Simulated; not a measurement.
Ir IV, 74 electrons, occupied as [Kr] 4d10 4f14 5s1 5p6 5d6 6d1 (not the ground configuration). Method: scalar-relativistic Kohn-Sham, PBEsol, spin-polarised, spherical densities, point nucleus; open shells are filled with parallel spins first (spin-orbit coupling, left out, can overturn this in heavy ions); computed with a radial shooting solver on a logarithmic mesh with Libxc functionals.

Radial electron density D(r) = 4 pi r^2 rho(r):

r (bohr)   D(r) (e/bohr)  spin D(r)
0.000652           4.813    0.00306
0.0008907          7.767    0.00491
0.001217           12.37    0.00775
0.001662           19.32     0.0120
0.002271           29.44     0.0179
0.003103           43.31     0.0256
0.004239           60.80     0.0342
0.005791           80.11     0.0415
0.007911           97.05     0.0429
0.01081            105.8     0.0336
0.01476            103.2     0.0139
0.02017            95.16  -0.000341
0.02756            98.43     0.0239
0.03765            122.0      0.103
0.05143            142.9      0.188
0.07026            129.9      0.242
0.09599            111.0      0.388
0.1311             127.4      0.500
0.1792             120.6     0.0922
0.2448             76.03      0.176
0.3344             78.31       1.13
0.4568             77.31      0.426
0.6241             40.31      0.493
0.8526             21.12       3.27
1.165              14.48       4.53
1.591              6.604       2.90
2.174              1.764       1.00
2.97              0.5132      0.422
4.057             0.3436      0.339
5.543             0.1095      0.109
7.572           0.009311    0.00931
10.34          0.0001350   0.000135

D(r) has 4 maxima, at r = 0.0117, 0.0540, 0.149, 0.392 bohr, and minima at 0.0226, 0.0968, 0.278 bohr, inside which lie 1.89, 11.06, 30.04 electrons.

Time and hardware: the run behind this took 0.29 s (wall time) on one thread (processor not recorded).
